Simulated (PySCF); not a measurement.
# $^{19}$F chemical shifts

All values are calculated (PySCF 2.14): NMR shieldings at PBE0/pcSseg-1/GIAO, GFN2-xTB geometry. Averaged over atoms made equivalent by symmetry, fast rotation or ring inversion, non-relativistic Hamiltonian, one conformer, in vacuum.

Shieldings were converted by a linear fit to measured shifts: $^{19}$F (scatter 6.0 ppm rms, 7.0 ppm with the 5 outliers that the fit left out vs CFCl3, solution or neat liquid, with a term for F on sp3 carbon). Occasional misses reach two or three times the rms, and more in compound classes unlike the fitted ones.

(1) Give the $^{19}$F shifts of `C[C@@H](C(N)=O)C1[C@@H](F)[C@@H]1F`, `O=C1C[C@@H](C(F)(F)F)CN1`, `O=C1C[C@H](C(F)F)CCN1`.

(2) Match the shifts -59.9, -77.5, -93.7 ppm to `O=P1(C(F)(F)F)CCC1`, `Cc1cpc(F)s1`, `C/C=N/C=C/OC(F)(F)F`.

## Answers

(1) 
```json
{"compound": "[CH3:1][C@@H:2]([C:3]([NH2:4])=[O:5])[CH:6]1[C@@H:7]([F:8])[C@@H:9]1[F:10]", "environment": "F10: fluorine on an sp3 carbon", "δ (ppm)": "-209.8"}
{"compound": "[CH3:1][C@@H:2]([C:3]([NH2:4])=[O:5])[CH:6]1[C@@H:7]([F:8])[C@@H:9]1[F:10]", "environment": "F8: fluorine on an sp3 carbon", "δ (ppm)": "-221.7"}
{"compound": "O=C1C[C@@H](C(F)(F)F)CN1", "environment": "fluorine of a CF3 group (×3)", "δ (ppm)": "-74.3"}
{"compound": "[O:1]=[C:2]1[CH2:3][C@H:4]([CH:5]([F:6])[F:7])[CH2:8][CH2:9][NH:10]1", "environment": "F6: fluorine of a CF2 group", "δ (ppm)": "-125.6"}
{"compound": "[O:1]=[C:2]1[CH2:3][C@H:4]([CH:5]([F:6])[F:7])[CH2:8][CH2:9][NH:10]1", "environment": "F7: fluorine of a CF2 group", "δ (ppm)": "-126.4"}
```

(2) -59.9: C/C=N/C=C/OC(F)(F)F (fluorine of an OCF3 group); -77.5: O=P1(C(F)(F)F)CCC1 (fluorine of a CF3 group); -93.7: Cc1cpc(F)s1 (aryl fluorine).

Cost: 6 timed runs behind this (PBE0/pcSseg-1 NMR shielding; inputs of 11 to 19 atoms) took 13 to 72 s of wall time each (median 51 s), on one thread of various Arm Neoverse processors (where recorded). Some hosts were shared with other jobs, which can slow a run.
